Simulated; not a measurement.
Relaxed structures of CH₃NSSi, singlet (PBE0-D4/def2-TZVP; forces vanish, vibrations not checked; lower isomers may exist, and structures with a doubtful reference or unclear bonds are left out; Å). Basis: def2-TZVPP; cores frozen in the correlated methods.

**Question.** Rank them by CCSD(T) energy, lowest first, and give each one's height above the lowest. Links in brackets join atoms within 1.22 times the sum of their covalent radii (1.1 for two metals). (Judge from chemistry; the value comes from the calculation.)
A.
CH₃NSSi ([S][C]1[NH][SiH2]1)
```
7
angstrom
N -0.6579 0.2180 -0.5576
C -0.4656 -0.7960 0.3065
Si 0.8346 0.5193 0.2634
S -1.2332 -2.1449 0.7443
H 2.0786 0.4028 -0.5295
H 0.8685 1.6560 1.2103
H -1.4277 0.3640 -1.1980
```
B.
CH₃NSSi ([N][C][SiH2][SH])
```
7
angstrom
N -0.6332 -2.2563 1.1618
C -0.2178 -1.2439 0.8014
Si 0.4466 0.3703 0.1869
S -1.0022 1.3894 -0.9764
H 1.6734 0.0419 -0.5699
H 0.7241 1.2174 1.3641
H -0.9909 0.4812 -1.9678
```
C.
CH₃NSSi ([NH][C][SiH][SH])
```
7
angstrom
N -0.4355 -1.9196 1.2942
C 0.0024 -0.9907 0.7103
Si 0.6866 0.6068 0.1024
S -0.9987 1.3725 -1.0227
H 1.6550 0.0086 -0.8721
H -0.6100 -2.1784 2.2534
H -1.0462 0.4544 -2.0031
```
D.
CH₃NSSi ([CH][N][SiH2][S])
```
7
angstrom
N 0.1368 -0.6626 1.0111
C -0.3643 -1.3851 1.7363
Si 0.5532 0.6968 -0.3703
S -1.1806 1.3200 -1.0634
H 1.4606 -0.2219 -1.1127
H 1.4087 1.4897 0.5560
H -0.8618 -2.0546 2.4074
```

**Answer.** By the calculation: B (0.000 eV), D (1.130 eV), A (1.830 eV), C (2.068 eV). Heights count from the lowest.

T1 diagnostic: at most 0.021. The restricted Hartree–Fock reference is unstable towards an unrestricted one at one or more of these structures.

For scale, one of the runs: CCSD(T)/def2-TZVPP, 188 basis functions, launched by `dft run in.yaml --threads 2 --pin off --events-out ev --progress --plain --max-ram 4352MiB`. The run took 30 s on 2 CPU threads of an Intel Xeon Platinum 8488C (shared host), with 1.9 GiB of host memory at its peak.
